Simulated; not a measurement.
The numbers below are computed, except where a source is named.
All-electron atom: Gd2+ in [Xe] 4f7 5f1 (not the ground configuration). Level of theory: scalar-relativistic Kohn-Sham, exchange-only B88, spin-unpolarised, spherical densities, point nucleus (a radial shooting solver on a logarithmic mesh with Libxc functionals).

X-ray form factor f0, the Fourier transform of the density (f0(0) = 62):

| sin(theta)/lambda (1/angstrom) | f0 (electrons) |
|---|---|
| 0.05 | 60.834 |
| 0.1 | 58.533 |
| 0.15 | 55.800 |
| 0.2 | 52.623 |
| 0.25 | 49.259 |
| 0.3 | 45.976 |
| 0.4 | 40.158 |
| 0.5 | 35.419 |
| 0.6 | 31.502 |
| 0.8 | 25.337 |
| 1 | 20.975 |
| 1.25 | 17.491 |
| 1.5 | 15.207 |
| 2 | 11.586 |

Timing: the calculation behind this took 0.17 s (wall time) on one thread (processor not recorded).
